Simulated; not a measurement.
Program: an electronic-structure code. Geometries: PBE0-D4/def2-TZVP. ΔE: electronic, gas phase. CCSD(T)/CBS is the MP2 limit (def2-TZVPP, def2-QZVPP) plus CCSD(T) − MP2 in def2-TZVPP, frozen cores. DFT in def2-TZVPP. One conformer a species, not always the lowest.

Reaction (cleavage of the Si–Si bond): `C[Si](F)([SiH3])Cl` + `OB[SiH3]` → `[SiH3]BO[SiH3]` + `C[SiH](F)Cl`

`C[Si](F)([SiH3])Cl`:

```xyz
11

C     1.488    0.239    0.921
Si    0.435   -0.439   -0.440
F     0.565   -2.035   -0.429
Si   -1.835    0.128   -0.365
Cl    1.183    0.205   -2.246
H     2.527   -0.071    0.784
H     1.451    1.330    0.927
H     1.139   -0.127    1.890
H    -1.964    1.607   -0.440
H    -2.547   -0.491   -1.512
H    -2.442   -0.345    0.909
```

`OB[SiH3]`:

Cartesian coordinates in Å:
```
O -0.775 -0.626 -1.539
B -0.636 0.252 -0.523
Si 0.788 -0.070 0.883
H -1.474 -0.392 -2.158
H -1.362 1.214 -0.472
H 0.151 -0.161 2.229
H 1.724 1.091 0.924
H 1.584 -1.307 0.655
```

`[SiH3]BO[SiH3]`:

Z-matrix (Å, degrees):
```
Si
B 1 2.031
H 1 1.489 2 113.6
H 1 1.492 2 109.7 3 -121.5
H 1 1.492 2 109.6 3 121.5
O 2 1.348 1 120.6 3 -0.2
H 2 1.209 1 120.8 3 179.8
Si 6 1.662 2 132.1 1 -180.0
H 8 1.485 6 109.9 2 0.2
H 8 1.481 6 107.8 2 120.8
H 8 1.481 6 107.8 2 -120.4
```

`C[SiH](F)Cl`:

Z-matrix (Å, degrees):
```
C
Si 1 1.843
H 1 1.093 2 110.3
H 1 1.092 2 110.4 3 119.9
H 1 1.092 2 110.5 3 -120.1
F 2 1.594 1 109.4 3 60.6
Cl 2 2.046 1 110.3 3 178.7
H 2 1.477 1 114.2 3 -59.8
```

(1) Is it downhill or uphill in electronic energy at CCSD(T)/CBS, and by how much? (An estimate is asked.)

(2) What do these levels give: LDA (SPW92), BLYP-D4, r2SCAN-D4, PBE0-D4, ωB97X-V, B2PLYP, BLYP, PBE0, HF/def2-SVP, CCSD/def2-TZVPP, CCSD(T)/def2-TZVPP, SCS-MP2/def2-QZVPP? (An estimate is asked.)

Largest T1 diagnostic among the species: 0.014.

Results:

(1) Computed: Downhill: ΔE = -87.9 kJ/mol.

(2) The calculation gave: LDA (SPW92) -62.2, BLYP-D4 -78.5, r2SCAN-D4 -79.4, PBE0-D4 -68.3, ωB97X-V -83.4, B2PLYP -92.7, BLYP -82.8, PBE0 -70.7, HF/def2-SVP -100.8, CCSD/def2-TZVPP -92.1, CCSD(T)/def2-TZVPP -88.1, SCS-MP2/def2-QZVPP -100.6 kJ/mol.

Leaving LDA and LC-ωPBE aside and taking each functional with its dispersion term where it has one, the values, not all of them listed here, spread over 36.4 kJ/mol, from BHLYP-D4 to PBE-D4. The D4 term adds +4.1 kJ/mol with B3LYP and +2.4 kJ/mol with PBE0; it sums over pairs of atoms, weighted by their polarisabilities, and B3LYP, whose exchange is more repulsive, gets the larger term. From PBE to PBE0 (25 % exact exchange), in def2-TZVPP and without D4, ΔE moves by −9.0 kJ/mol.

B3LYP here is the variant with VWN-RPA as its local correlation; programs differ in this.

Wall-clock times of runs on species here (8 to 11 atoms): BLYP-D4/def2-TZVPP single point (4 runs), 1.5 to 3 s each; PBE0-D4/def2-TZVPP single point (4 runs), 1.9 to 4.3 s each; CCSD(T)/def2-SVP single point (4 runs), 1.1 to 4.8 s each; wB97X-V/def2-TZVPP single point (4 runs), 6.5 to 13 s each; PBE0-D4/def2-TZVP relaxation (4 runs), 16 s to 2 min each; PBE0-D4/def2-TZVP vibrational analysis (4 runs), 57 s to 3.1 min each. They ran on 2 to 4 threads of various Arm Neoverse and Intel Xeon processors (where recorded). Some hosts were shared, so the times are rough. The program was a development build.
